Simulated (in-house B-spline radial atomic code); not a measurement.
Ionisation energies with and without relativity, with size and susceptibility from the Dirac run. Dirac energy differences include first-order Breit, QED and recoil terms. NIST's values go from ground level to ground level; the uncertainty of those that are theory runs from under 0.1 % in few-electron ions to several per cent in heavy many-electron ones. Computed with a B-spline radial code for spherical atoms: non-relativistic Hartree-Fock and Dirac-Hartree-Fock, averages of the configuration (point nuclei without relativity, finite nuclei with it).

| ion | configuration | configuration after | ionisation non-relativistic (eV) | ionisation Dirac Breit and QED (eV) | tabulated value (eV) | tabulated kind | radius at density 0.001 (bohr) | diamagnetic susceptibility (10⁻⁶ cm³/mol) |
| --- | --- | --- | --- | --- | --- | --- | --- | --- |
| Cr3+ | [Ar] 3d3 | [Ar] 3d2 | 47.02 | 46.77 | 49.16 | semi-empirical | 2.747 | -10.435 |
| Mo3+ | [Kr] 4d3 | [Kr] 4d2 | 38.71 | 38.22 | 40.33 | semi-empirical | 3.279 | -20.477 |
| W3+ | [Xe] 4f14 5d3 | [Xe] 4f14 5d2 | 37.14 | 36.00 | 38.2 | semi-empirical | 3.415 | -28.32 |
| Sg3+ | [Rn] 5f14 6d3 | [Rn] 5f14 6d2 | 35.24 | 33.22 | 35.5 | semi-empirical | 3.649 | -40.794 |

Timing: 16 timed runs behind this took 0.05 to 2.3 s of wall time each (median 0.6 s), on one thread (processor not recorded).
